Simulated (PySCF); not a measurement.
The PySCF input:
```python
from pyscf import gto, scf, mp

mol = gto.Mole()
mol.atom = '''
    F    -0.00000000   -0.00000000   -0.70158239
    F     0.00000000    0.00000000    0.70158239
'''
mol.basis = '6-31g**'
mol.verbose = 4
mol.build()

mf = scf.RHF(mol)
mf.kernel()

pt = mp.MP2(mf, frozen=2)
pt.kernel()
print('E(MP2) = %.10f' % pt.e_tot)
mf.analyze()
```

Q: Give the number of basis functions at the level MP2/6-31G** (PySCF).

A: 28

Q: Estimate the SCF-reference HOMO energy that MP2/6-31G** returns for this input.

A: -17.83 eV

Q: Estimate the MP2 correlation energy that MP2/6-31G** returns for this input.

A: -0.3587 Eh

Q: Predict the nuclear repulsion energy from MP2/6-31G**.

A: 30.5476 Eh

Q: Give the SCF-reference HOMO-LUMO gap at the level MP2/6-31G**.

A: 20.97 eV

Q: What is the computed total energy (MP2/6-31G**)?

A: -199.029436 Ha
